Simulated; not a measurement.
Starting geometry of a relaxation: C2H6Ge2 (intended: SMILES [GeH3][GeH]1[CH]=[CH]1), unrefined distance-geometry conformer 3.

```xyz
10

Ge    -0.7187     1.0189     1.3566
Ge    -0.5273    -0.5674    -0.3896
C      0.7523    -0.3220    -1.7865
C      1.2804    -1.0811    -0.8181
H     -2.0809     0.8386     2.0600
H      0.3828     0.7791     2.4295
H     -0.5708     2.4774     0.8702
H     -1.6342    -1.6180    -0.5277
H      0.9859     0.1251    -2.7639
H      2.1305    -1.6507    -0.4306
```
Charge 0, spin multiplicity 1.

Method: PBE0/def2-TZVP, restricted.

After 8 energy evaluations the energy has fallen by 3.32 kcal/mol and the intended bonds are there. The end point (Cs): first-order saddle, 62i cm⁻¹. The lowest imaginary mode moves mainly H5, H7, H6.
Pushed off the saddle, the structure relaxes by a further 0.40 kcal/mol and now the bonds are those of the previous point (now against before: another conformation, H–Ge–Ge–H torsions 60/180° against 0/120°). The end point (Cs): minimum.

Final geometry:
```xyz
10

Ge    -0.7394     1.0311     1.4468
Ge    -0.3700    -0.7300    -0.1590
C      0.5338    -0.3592    -1.8153
C      1.3565    -0.9519    -0.9762
H     -2.1501     1.6239     1.2921
H     -0.5957     0.4992     2.8827
H      0.3023     2.1341     1.2086
H     -1.2966    -1.9569    -0.1177
H      0.5577     0.0265    -2.8275
H      2.3856    -1.2908    -0.9621
```

Bonds are judged by distance (1.2 times the sum of covalent radii, 1.32 for bridging hydrogen, 1.5 where pieces are held stiffly; atoms across a flat four-ring of two O, N, S or halogen bridges, and doubly bridged s-block atoms, are not joined).

The first relaxation and Hessian took very roughly 14 core-minutes.
